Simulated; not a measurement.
Th+, 89 electrons, occupied as [Hg] 6p5.75 6d1 7s2 7d0.25 (fractional occupations, a model configuration). Calculated with a radial shooting solver on a logarithmic mesh with Libxc functionals: Dirac Kohn-Sham, PBE, spin-unpolarised, spherical densities, point nucleus; open shells fill j = l - 1/2 first.

Radial electron density D(r) = 4 pi r^2 rho(r):

r (bohr)  D(r) (e/bohr)
0.003667          90.45
0.005132          115.4
0.007239          133.9
0.01021           137.2
0.01429           127.0
0.02016           121.9
0.02843           143.5
0.03978           171.5
0.05612           159.7
0.07916           139.5
0.1108            164.4
0.1563            140.8
0.2204            101.2
0.3084            118.9
0.4351            72.18
0.6137            38.81
0.8588            28.04
1.211             13.14
1.709             7.283
2.391             3.186
3.373             1.321
4.758            0.4375
6.657           0.08803
9.391           0.02915
13.25          0.005635
18.54         0.0002328

D(r) has 4 maxima, at r = 0.00920, 0.0434, 0.121, 0.301 bohr, and minima at 0.0186, 0.0767, 0.215 bohr, inside which lie 2.06, 10.92, 30.06 electrons.

Time and hardware: the run behind this took 0.21 s on one thread (processor not recorded).
